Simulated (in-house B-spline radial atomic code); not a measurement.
The outermost shell (largest non-relativistic mean radius) with and without relativity; Dirac values are averaged over j. Computed with an all-electron radial atomic-structure program (B-spline basis): non-relativistic Hartree-Fock and Dirac-Hartree-Fock, averages of the configuration (point nuclei without relativity, finite nuclei with it).

| ion | configuration | outermost shell | radius non-relativistic (bohr) | radius Dirac (bohr) | radius change (%) | level non-relativistic (eV) | level Dirac (eV) | spin-orbit splitting (eV) |
| --- | --- | --- | --- | --- | --- | --- | --- | --- |
| F+ | [He] 2s2 2p4 | 2p | 0.9736 | 0.97343 | -0.017422 | -38.704 | -38.693 | 0.076582 |
| Sc+ | [Ar] 3d1 4s1 | 4s | 3.5149 | 3.4967 | -0.51693 | -12.065 | -12.13 | - |
| Se+ | [Ar] 3d10 4s2 4p3 | 4p | 2.1406 | 2.1324 | -0.38064 | -20.040 | -20.044 | 0.44811 |
| Kr+ | [Ar] 3d10 4s2 4p5 | 4p | 1.8428 | 1.8346 | -0.44219 | -24.913 | -24.933 | 0.77623 |
| At+ | [Xe] 4f14 5d10 6s2 6p4 | 6p | 2.5585 | 2.4749 | -3.2704 | -18.215 | -18.592 | 3.6792 |
| Hs+ | [Rn] 5f14 6d5 7s2 | 7s | 3.4051 | 2.6756 | -21.424 | -13.110 | -18.025 | - |

Time and hardware: 12 timed runs behind this took 0.04 to 2.5 s of wall time each (median 0.46 s), on one thread (processor not recorded).
